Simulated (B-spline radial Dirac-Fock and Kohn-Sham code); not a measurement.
**How the binding energies of Bk¹⁷⁺ add up**

System: berkelium as Bk¹⁷⁺, 1s2 2s2 2p6 3s2 3p6 3d10 4s2 4p6 4d10 4f14 5s2 5p6 5d10 6s2; nuclear rms radius 5.8153 fm (A = 247).

Method: relaxed Dirac-Fock hole states (ΔSCF) with Breit and QED corrections and a finite nucleus. Computed with a radial finite-basis atomic code. Electron correlation is not included. Energies are counted from the vacuum level.

All terms are in eV, carry their sign (relaxation lowers the binding energy) and add up to the binding energy; ⟨r⟩ is the mean radius of the orbital in the initial state.

| subshell | −ε (Koopmans) | relaxation | Gaunt | retardation | self-energy | vacuum polarisation | binding energy | ⟨r⟩ (bohr) |
| --- | --- | --- | --- | --- | --- | --- | --- | --- |
| 1s | 132900.1 | -101.43 | -640.76 | 62.33 | -424.86 | 115.01 | 131910.4 | 0.013 |
| 2s | 25812.9 | -57.31 | -80.32 | 6.40 | -72.08 | 18.99 | 25628.6 | 0.052 |
| 2p1/2 | 24923.7 | -63.59 | -134.74 | 12.28 | -8.27 | 2.71 | 24732.0 | 0.042 |
| 2p3/2 | 19922.7 | -56.34 | -82.91 | 20.37 | -6.68 | -0.55 | 19796.5 | 0.053 |
| 3s | 6974.3 | -29.27 | -16.35 | 1.34 | -16.93 | 4.48 | 6917.6 | 0.136 |
| 3p1/2 | 6568.8 | -31.02 | -27.19 | 1.99 | -2.38 | 0.71 | 6510.9 | 0.127 |
| 3p3/2 | 5389.3 | -27.12 | -16.24 | 4.20 | -1.79 | -0.18 | 5348.1 | 0.147 |
| 3d3/2 | 4759.4 | -30.99 | -12.12 | 1.21 | 1.05 | -0.20 | 4718.4 | 0.126 |
| 3d5/2 | 4529.4 | -29.74 | -8.56 | 1.32 | 0.48 | -0.19 | 4492.7 | 0.132 |
| 4s | 2130.6 | -10.53 | -3.95 | 0.34 | -4.59 | 1.23 | 2113.1 | 0.293 |
| 4p1/2 | 1943.3 | -10.77 | -6.63 | 0.47 | -0.54 | 0.18 | 1926.1 | 0.291 |
| 4p3/2 | 1622.8 | -8.90 | -3.59 | 1.05 | -0.39 | -0.07 | 1610.9 | 0.327 |
| 4d3/2 | 1327.2 | -9.28 | -2.16 | 0.19 | 0.34 | -0.07 | 1316.2 | 0.321 |
| 4d5/2 | 1269.0 | -8.75 | -1.29 | 0.23 | 0.20 | -0.06 | 1259.3 | 0.332 |
| 4f5/2 | 878.8 | -9.78 | -0.09 | -0.09 | 0.31 | -0.05 | 869.1 | 0.317 |
| 4f7/2 | 863.2 | -9.49 | 0.31 | -0.08 | 0.26 | -0.05 | 854.1 | 0.322 |
| 5s | 752.5 | -2.18 | -1.01 | 0.09 | -1.21 | 0.33 | 748.5 | 0.596 |
| 5p1/2 | 672.5 | -2.11 | -1.63 | 0.11 | -0.10 | 0.04 | 668.8 | 0.615 |
| 5p3/2 | 588.4 | -1.59 | -0.85 | 0.27 | -0.07 | -0.03 | 586.1 | 0.682 |
| 5d3/2 | 465.2 | -1.42 | -0.39 | 0.04 | 0.11 | -0.02 | 463.5 | 0.730 |
| 5d5/2 | 451.6 | -1.28 | -0.20 | 0.05 | 0.08 | -0.02 | 450.2 | 0.751 |
| 6s | 340.2 | -0.32 | -0.33 | 0.03 | -0.40 | 0.11 | 339.2 | 1.118 |

For the deepest level, K (1s), the Breit terms make up -0.439 % of the binding energy, QED -0.235 % and orbital relaxation -0.077 %.

Spin-orbit splittings: 2p 4935.5 eV, 3p 1162.7 eV, 3d 225.6 eV, 4p 315.1 eV, 4d 56.93 eV, 4f 15.03 eV, 5p 82.71 eV, 5d 13.26 eV.

Going to the tabulated ground configuration of the next ion removes an electron from P1 (6s), computed at 339.2 eV. NIST lists 339 ± 3 eV as the ionisation energy of this species (theoretical), -0.25 eV from the computed value, within the stated uncertainty.
